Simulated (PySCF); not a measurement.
Te(Et)(SMe) (C3H8STe), SMILES S([Te]CC)C.

The structure is a stationary point at PBE-D3(BJ)/def2-SVP. The def2 effective core potentials stand for the cores of Te; spin–orbit coupling is left out. One conformer was computed; it need not be the lowest.

Two levels are set side by side: TDDFT-PBE/def2-SVPD (PySCF) and TDDFT-CAM-B3LYP/def2-SVPD (PySCF). Vertical, same geometry. The lowest singlet is HOMO→LUMO 99 % with PBE and HOMO→LUMO 96 % with the other functional; states are paired by order. Differences are taken from unrounded values.

```json
[
 {"quantity": "lowest singlet excitation (eV)", "TDDFT-CAM-B3LYP": "3.22"},
 {"quantity": "lowest triplet excitation (TDA) (eV)", "TDDFT-CAM-B3LYP": "2.64"},
 {"quantity": "first bright state (f over 0.05) (eV)", "TDDFT-CAM-B3LYP": "5.77"},
 {"quantity": "its oscillator strength", "TDDFT-CAM-B3LYP": "0.06"}
]
```

Problem. What does TDDFT-PBE give, and how far is it from TDDFT-CAM-B3LYP? (An estimate is asked for; the answer gives what the named calculation found.)

Solution. 
```tsv
quantity	TDDFT-PBE	TDDFT-PBE minus TDDFT-CAM-B3LYP
lowest singlet excitation (eV)	3.04	-0.19
lowest triplet excitation (TDA) (eV)	2.48	-0.16
first bright state (f over 0.05) (eV)	5.04	-0.73
its oscillator strength	0.06	0.00
```

Functionals without exact exchange tend to place singlet excitations lower, as here. Differences between two approximate levels are no errors against the true value.

Rough cost on one machine, each run with all the roots and properties that it gave: TDDFT-CAM-B3LYP against TDDFT-PBE about 8 times.
